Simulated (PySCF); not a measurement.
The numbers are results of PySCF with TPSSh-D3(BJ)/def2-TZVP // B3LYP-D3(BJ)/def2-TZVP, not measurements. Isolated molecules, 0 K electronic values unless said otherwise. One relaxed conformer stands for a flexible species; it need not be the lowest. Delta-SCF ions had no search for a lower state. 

Reference species (SMILES): `B=C(O)O` (neutral, multiplicity 1).

```
Property                                  Result
--------------------------------------  --------
vertical ionisation energy (Delta-SCF)   8.16 eV
HOMO                                    -5.25 eV
```

Changed species: `COB=O`.

What does the change do to the vertical ionisation energy (Delta-SCF) and HOMO?

the vertical ionisation energy (Delta-SCF) rises by 3.04 eV, to 11.20 eV; the HOMO falls by 2.80 eV, to -8.05 eV.
